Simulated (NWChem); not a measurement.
Isomers of C2H3FO2Si, each optimised at PBE0/def2-SVP with NWChem, gas phase unless a solvent is named. Flexible species stand in one conformer each, which need not be the lowest. Pople sets run with spherical d functions. Shieldings are non-relativistic GIAO values without spin-orbit effects.

A: C1(=O)O[SiH2][C@H]1F
B: C1(O[SiH](F)O1)=C
C: O=C1OC[Si@H]1F
D: O=C1C[Si@@H](F)O1

### Question
Rank them by 29Si shift against tetramethylsilane, B3LYP/6-31G* (ppm), lowest first.

### Answer
B (-14.7), D (4.8), A (12.3), C (42.2)
